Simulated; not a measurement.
Reaction (formal hydrolysis of a C–N bond): `C=C(N)[SiH3]` + H₂O → `C=C(O)[SiH3]` + NH₃

Calculated with an electronic-structure code (gas phase, PBE0-D4/def2-TZVP geometries, no zero-point term in ΔE). CBS: MP2 limit from def2 TZ/QZ plus the TZ coupled-cluster correction, frozen cores. This one scheme is used for every species. One conformer a species, not always the lowest.

`C=C(N)[SiH3]`:

Cartesian coordinates in Å:
```
C -0.277 0.419 -1.474
C -0.022 -0.201 -0.314
N 0.176 -1.568 -0.197
Si 0.224 0.824 1.235
H -0.355 1.496 -1.523
H -0.399 -0.129 -2.405
H -0.083 -1.985 0.681
H -0.114 -2.124 -0.988
H 1.638 0.770 1.693
H -0.619 0.272 2.335
H -0.167 2.227 0.959
```

H₂O:

Z-matrix (Å, degrees):
```
O
H 1 0.960
H 1 0.960 2 105.1
```

`C=C(O)[SiH3]`:

```xyz
10

C    -0.665   -0.847   -1.201
C    -0.549   -0.019   -0.165
O    -1.667    0.611    0.309
Si    1.111    0.295    0.646
H    -1.624   -1.031   -1.674
H     0.205   -1.356   -1.593
H    -1.447    1.176    1.053
H     1.435    1.747    0.585
H     2.155   -0.497   -0.046
H     1.046   -0.079    2.086
```

NH₃:

Cartesian coordinates in Å:
```
N 0.047 0.235 -0.148
H 0.911 -0.221 0.117
H -0.464 0.423 0.707
H -0.495 -0.437 -0.676
```

```json
{"level": "HF/def2-TZVPP", "ΔE (kJ/mol)": "18.4"}
{"level": "MP2/def2-TZVPP", "ΔE (kJ/mol)": "27.0"}
```

**Question.** What does CCSD(T)/CBS give? (Best estimate.)

**Answer.** Computed: +23.9 kJ/mol. The listed levels differ from it by -5.5, 3.1 kJ/mol.

Largest T1 diagnostic among the species: 0.013.

The D4 term adds +3.4 kJ/mol with B3LYP and +1.9 kJ/mol with PBE0; it sums over pairs of atoms, weighted by their polarisabilities, and B3LYP, whose exchange is more repulsive, gets the larger term. At CCSD(T), def2-SVP lies −3.6 kJ/mol from the extrapolated value and def2-TZVPP −2.6 kJ/mol. From BLYP to BHLYP (50 % exact exchange), in def2-TZVPP and without D4, ΔE moves by +5.3 kJ/mol.

B3LYP here is the variant with VWN-RPA as its local correlation; programs differ in this.

CCSD(T)/CBS has its own doubt, a few kJ/mol and more with outer-core shells, so smaller differences from it don't rank the levels.

Wall-clock times of runs on species here (3 to 11 atoms): PBE0-D4/def2-TZVPP single point (4 runs), 0.2 to 3 s each; CCSD(T)/def2-SVP single point (4 runs), 0.15 to 3.9 s each; PBE0-D4/def2-TZVP relaxation (4 runs), 0.8 to 52 s each; CCSD(T)/def2-TZVPP single point (4 runs), 0.3 s to 4.6 min each; PBE0-D4/def2-TZVP vibrational analysis (4 runs), 0.8 s to 2.5 min each. They ran on 2 threads of various AMD EPYC and Arm Neoverse processors (where recorded). Some hosts were shared, so the times are rough. The program was a development build.
